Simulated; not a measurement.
Values are calculated unless marked as measured or tabulated.
Ionisation of the protactinium ion Pa21+, [Xe] 4f14 5d2, to Pa22+, [Xe] 4f14 5d1, under several functionals. Dirac Kohn-Sham, spin-unpolarised, spherical densities, point nucleus; open shells fill j = l - 1/2 first; a radial shooting solver on a logarithmic mesh with Libxc functionals.

functional                          E(Pa21+) (hartree)  Exc (hartree)  IE (eV)  -e(HOMO) (eV)  <r> HOMO (bohr)  IE error (eV)
exchange-only B88                          -27142.4522      -448.4206   516.76         502.25           0.7827           -1.2
B86b exchange with PBE correlation         -27146.8048      -452.7899   518.36         503.88           0.7823           +0.4
SOGGA                                      -27137.6788      -443.5881   518.28         503.80           0.7819           +0.3
XLYP                                       -27147.7846      -453.7714   518.20         503.69           0.7833           +0.2
BP86                                       -27147.7925      -453.7904   518.49         504.01           0.7816           +0.5
Wu-Cohen GGA                               -27143.4287      -449.3877   518.48         503.99           0.7820           +0.5
PW91                                       -27147.2585      -453.2485   518.53         504.04           0.7824           +0.5
RPBE                                       -27145.8740      -451.8523   518.25         503.78           0.7822           +0.2
PBEsol                                     -27138.3057      -444.2173   518.44         503.95           0.7818           +0.4

NIST Atomic Spectra Database: 518 eV (theoretical). Closest: XLYP. The Delta-SCF values span 1.77 eV, the total energies 10.11 hartree. The highest occupied level is 5d3/2. Spin polarisation and multiplet splitting are left out, so open shells lie too high by an amount that depends on their filling.

Beside tabulated values, note that spin-unpolarised runs miss the spin-polarisation part of the exchange energy of open shells.

Cost: 18 timed runs behind this needed 0.18 s of wall time each, on one thread (processor not recorded).
